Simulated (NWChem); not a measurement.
# C$_{2}$H$_{5}$AlFN; SMILES of its parts CC#N.[F][AlH2]

```xyz
10

Al    -1.1527     0.1280    -1.2898
H     -1.1746    -1.3767    -1.8202
H     -2.4461     0.7975    -0.6385
F     -0.1306     1.1793    -2.1241
C      1.4606    -0.4074     2.5107
C      0.6426    -0.2458     1.3300
N     -0.0064    -0.1142     0.3884
H      1.2623     0.4132     3.2151
H      2.5229    -0.3937     2.2282
H      1.2276    -1.3662     2.9956
```
Atoms are numbered in this order, from 1.

Structure relaxed at the PBE0/def2-SVP level.

**Question.** Give the principal values of the shielding tensors (ppm) of Al1, F4, C5, C6, N7 from PBE/pcSseg-1, GIAO (NWChem), with their diamagnetic and paramagnetic parts as GIAO splits them.

**Answer.** 
| atom | σ11 | σ22 | σ33 | isotropic | diamagnetic | paramagnetic |
|---|---|---|---|---|---|---|
| Al1 | 366.9 | 459.0 | 497.0 | 440.9 | 794.8 | -353.9 |
| F4 | 290.3 | 382.7 | 397.2 | 356.8 | 472.9 | -116.1 |
| C5 | 170.0 | 170.7 | 196.9 | 179.2 | 249.8 | -70.6 |
| C6 | -43.2 | -40.8 | 258.8 | 58.3 | 264.3 | -206.0 |
| N7 | -127.1 | -124.4 | 318.4 | 22.3 | 333.3 | -311.0 |
